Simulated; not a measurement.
TiCp2Me(OMe) (C₁₂H₁₆OTi), relaxed as a singlet with RKS r2SCAN-D4/def2-SVP, starting from the GFN2-xTB geometry. Force threshold 0.03 eV/Å.

The restricted singlet is unstable towards broken spin symmetry in Hartree–Fock (as tested in another run); at r2SCAN-D4/def2-SVP this wasn't settled. The relaxation made no stability test and no search for a lower SCF solution.

Start:

Cartesian coordinates in Å:
```
Ti 0.061 0.024 0.025
C -2.262 0.385 0.630
C -1.719 -0.573 1.495
C -1.428 -1.732 0.727
C -1.780 -1.469 -0.605
C -2.246 -0.143 -0.679
H -2.720 1.318 0.926
H -1.696 -0.514 2.578
H -1.142 -2.696 1.128
H -1.755 -2.178 -1.423
H -2.676 0.327 -1.555
C 1.786 1.642 -0.173
C 1.289 1.738 1.152
C -0.022 2.235 1.087
C -0.351 2.416 -0.268
C 0.768 2.062 -1.046
H 2.801 1.393 -0.454
H 1.876 1.623 2.054
H -0.625 2.528 1.936
H -1.252 2.881 -0.647
H 0.859 2.180 -2.119
C 1.335 -1.119 1.267
H 2.383 -0.836 1.125
H 1.263 -2.186 1.033
H 1.093 -0.994 2.329
O 0.730 -0.699 -1.342
C 1.247 -1.695 -2.129
H 2.344 -1.724 -2.035
H 0.994 -1.519 -3.187
H 0.844 -2.678 -1.831
```

Estimate the energy that the relaxation releases and the steps that it takes.

13.8 kcal/mol, in 39 steps; 3 min on 2 threads of AMD EPYC 7R13 on a shared host and a share (18 GiB) of an NVIDIA H100 80GB HBM3. The force fell under the threshold at step 33, but the optimiser went on. No frequencies were taken in this run, so the end may be a saddle point.

Does the start keep its bonding?

By distances, no bond broke or formed. The bond that changes most is Ti1–O26, from 1.69 to 1.82 Å (atoms count from 1).

Predict the relaxed structure.


```tsv
atom	x (Å)	y (Å)	z (Å)
Ti1	0.037	0.119	-0.007
C2	-2.186	0.170	0.908
C3	-1.594	-1.036	1.345
C4	-1.361	-1.850	0.202
C5	-1.808	-1.144	-0.937
C6	-2.298	0.115	-0.511
H7	-2.495	1.000	1.542
H8	-1.359	-1.300	2.375
H9	-0.880	-2.828	0.204
H10	-1.727	-1.476	-1.973
H11	-2.719	0.884	-1.158
C12	1.744	1.777	-0.384
C13	1.372	1.891	0.978
C14	0.025	2.330	1.032
C15	-0.436	2.482	-0.300
C16	0.625	2.133	-1.176
H17	2.694	1.397	-0.759
H18	2.010	1.687	1.836
H19	-0.551	2.511	1.940
H20	-1.429	2.814	-0.600
H21	0.576	2.101	-2.265
C22	1.230	-0.845	1.525
H23	2.288	-0.648	1.288
H24	1.062	-1.934	1.467
H25	1.035	-0.521	2.560
O26	0.977	-0.749	-1.304
C27	1.230	-1.997	-1.841
H28	1.903	-2.578	-1.179
H29	1.726	-1.906	-2.826
H30	0.308	-2.599	-1.983
```
Bond lengths: 11 × C–Ti 2.17 to 2.44 Å; 10 × C–C 1.41 to 1.42 Å; 1 × O–Ti 1.82 Å; 1 × C–O 1.38 Å; 16 × C–H 1.09 to 1.11 Å.
